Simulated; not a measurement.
Consider the β-hydride elimination: `C[CH2][ZnH]` → `[ZnH2]` + `C=C`.

Gas-phase electronic energies from the program, PBE0-D4/def2-TZVP geometries. CCSD(T)/CBS adds triple-zeta CCSD(T) − MP2 to the extrapolated MP2 energy (def2 sets, frozen cores). This one scheme is used for every species. DFT in def2-TZVPP. Scalar relativity is left out up to krypton.

```
   level  ΔE (eV)
BHLYP-D4     1.17
  B2PLYP     1.14
```

Problem. What does CCSD(T)/CBS give? (Estimate.)

Solution. Computed: +1.22 eV. The listed levels differ from it by -0.05, -0.08 eV.

Largest T1 diagnostic among the species: 0.016.

From PBE to PBE0 (25 % exact exchange), in def2-TZVPP and without D4, ΔE moves by +0.07 eV. Leaving LDA and LC-ωPBE aside and taking each functional with its dispersion term where it has one, the values, not all of them listed here, spread over 0.35 eV, from BLYP-D4 to PBE-QIDH. LDA lies +0.38 eV from PBE without D4. In def2-TZVPP, CCSD(T) changes the Hartree–Fock value by +0.37 eV (the triples alone add +0.02 eV) and MP2 by +0.53 eV.

Wall times of runs on species here (3 to 9 atoms): BLYP-D4/def2-TZVPP single point (3 runs), 0.5 to 1.6 s each; PBE0-D4/def2-TZVP vibrational analysis (3 runs), 9 to 71 s each. They ran on 2 to 4 threads of AMD EPYC 7R13 or Arm Neoverse V2 (where recorded). Some hosts were shared, and the program was a development build.
